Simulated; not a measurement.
Results of a calculation; reference values are marked as such.
Correlation energies from several functionals, in hartree. Species: Ag+ [Kr] 4d10; Si2+ [Ne] 3s2; Ra81+ [He] 2s2 2p3. Level of theory: non-relativistic Kohn-Sham, PBE, spin-polarised, spherical densities, point nucleus (a radial shooting solver on a logarithmic mesh with Libxc functionals). Every spin shell is full or empty, so the densities are truly spherical. Functionals are evaluated on that one density, not self-consistently.

| functional | Ag+ | Si2+ | Ra81+ |
|---|---|---|---|
| PW92 | -4.4112 | -0.96769 | -0.95403 |
| VWN5 | -4.4307 | -0.97232 | -0.95595 |
| PZ | -4.4089 | -0.96546 | -0.93748 |
| Wigner | -2.4688 | -0.62339 | -0.30193 |
| Chachiyo | -4.3520 | -0.95038 | -0.92911 |
| PBEsol | -2.7794 | -0.51358 | -0.28771 |
| P86 | -2.7783 | -0.49488 | -0.67323 |
| AM05 | -4.1064 | -0.87136 | -0.85608 |
| OP (B88) | -2.2817 | -0.47894 | -0.30191 |
| TPSS | -2.4586 | -0.43777 | -0.23690 |
| SCAN | -2.4497 | -0.43781 | -0.24327 |
| r2SCAN | -2.4629 | -0.44158 | -0.24591 |
| Tao-Mo | -2.3718 | -0.39341 | -0.20499 |

Timing: 3 timed runs behind this took 0.07 to 0.2 s of wall time each, on one thread (processor not recorded).
